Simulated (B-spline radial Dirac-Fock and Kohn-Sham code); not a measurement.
**Scattering functions of Rn²⁺**

System: the Rn²⁺ ion in the configuration [Xe] 4f14 5d10 6s2 6p4.

Calculated with a radial B-spline solver, using relativistic Hartree-Fock (Dirac-Fock) wave functions, averaged over the configuration. f₀ is the Fourier transform of the spherical electron density, S the Waller-Hartree incoherent function, and s = sin θ/λ. The electron scattering factor follows from the Mott-Bethe formula f_e = 0.023934 Å⁻¹·(Z − f₀)/s².

| s (Å⁻¹) | f₀ | S | f_e (Å) |
| --- | --- | --- | --- |
| 0 | 84.000 | 0.000 | – |
| 0.06 | 82.562 | 1.485 | 22.859 |
| 0.07 | 82.068 | 1.965 | 19.205 |
| 0.09 | 80.907 | 3.042 | 15.048 |
| 0.11 | 79.555 | 4.217 | 12.749 |
| 0.13 | 78.060 | 5.434 | 11.245 |
| 0.16 | 75.651 | 7.265 | 9.675 |
| 0.19 | 73.159 | 9.048 | 8.513 |
| 0.23 | 69.863 | 11.310 | 7.301 |
| 0.28 | 65.943 | 13.913 | 6.123 |
| 0.34 | 61.609 | 16.723 | 5.050 |
| 0.41 | 57.017 | 19.720 | 4.127 |
| 0.5 | 51.740 | 23.369 | 3.280 |
| 0.61 | 46.167 | 27.583 | 2.562 |
| 0.74 | 40.707 | 32.130 | 1.980 |
| 0.9 | 35.281 | 36.926 | 1.499 |
| 1.09 | 30.039 | 41.462 | 1.127 |
| 1.32 | 24.888 | 45.886 | 0.839 |
| 1.61 | 20.074 | 50.646 | 0.609 |
| 1.95 | 16.520 | 55.491 | 0.437 |
| 2.37 | 13.986 | 60.506 | 0.307 |
| 2.87 | 11.814 | 65.010 | 0.216 |
| 3.49 | 9.362 | 68.853 | 0.151 |

f₀ starts at the number of electrons, 84, and has fallen to half at s ≈ 0.71 Å⁻¹. The sum of ⟨r²⟩ over the electrons is 56.30 bohr². For an ion f_e diverges as s goes to zero, because of the net charge.
